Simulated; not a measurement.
Consider the formal hydrolysis of a C–O bond: `[CH3][Ti-]1([OH])([OH])[O]C=CC=[O+]1` + H₂O → `O=C/C=C\O` + `[CH3][Ti]([OH])([OH])[OH]`.

Isolated molecules relaxed with PBE0-D4/def2-TZVP; ΔE leaves out vibrations. CCSD(T)/CBS adds triple-zeta CCSD(T) − MP2 to the extrapolated MP2 energy (def2 sets, frozen cores). This one scheme is used for every species. Functionals use def2-TZVPP. HSE06 is defined as in plane-wave codes. For Ti outer-core shells are correlated without core-valence functions, which leaves a few kJ/mol of doubt a bond. Scalar relativity is left out up to krypton. Each species was taken in one conformer, which may not be the lowest.

**Question.** Is it downhill or uphill in electronic energy at CCSD(T)/CBS, and by how much? (An estimate is asked.)

**Answer.** The program gave: Uphill: ΔE = +51.5 kJ/mol.

**Question.** What do these levels give: r2SCAN-D4, ωB97X-V, ωB97M-V, revPBE, HSE06, MP2/def2-SVP? (Best estimate.)

**Answer.** The calculation gave: r2SCAN-D4 45.7, ωB97X-V 38.4, ωB97M-V 41.1, revPBE 18.2, HSE06 30.9, MP2/def2-SVP 42.4 kJ/mol.

Largest T1 diagnostic among the species: 0.023, so the coupled-cluster value is less sure than usual.

From PBE to PBE0 (25 % exact exchange), in def2-TZVPP and without D4, ΔE moves by +6.7 kJ/mol. The D4 term adds +15.2 kJ/mol with B3LYP and +9.0 kJ/mol with PBE0; it sums over pairs of atoms, weighted by their polarisabilities, and B3LYP, whose exchange is more repulsive, gets the larger term.

B3LYP here is the variant with VWN-RPA as its local correlation; programs differ in this.

Wall-clock times of runs on species here (3 to 17 atoms): PBE0-D4/def2-TZVPP single point (4 runs), 0.2 to 3.8 s each on 2 to 4 threads, plus one NVIDIA H100 GPU for one of the runs; PBE0-D4/def2-TZVP vibrational analysis (3 runs), 0.8 s to 2.8 min each on 2 to 4 threads. The processor was AMD EPYC 7R13 (where recorded). Some hosts and some GPUs were shared, and the program was a development build.
